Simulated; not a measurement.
A geometry relaxed with B3LYP-D3(BJ)/def2-TZVP, charge 0, multiplicity 1:

```xyz
11

C      1.2545    -0.2327    -0.2149
H     -2.1155     0.3729     0.3850
H      1.4723    -0.9115     0.6120
H     -1.4120    -0.8571    -0.6798
H      2.1105     0.4279    -0.3536
C     -1.2468    -0.2652     0.2222
H      1.1190    -0.8242    -1.1221
C      0.0069     0.5701     0.0821
H     -1.1541    -0.9457     1.0710
F     -0.1900     1.4808    -0.9771
H      0.1550     1.1847     0.9751
```

**Question.** Write the SMILES of this molecule.

**Answer.** `CC(C)F`
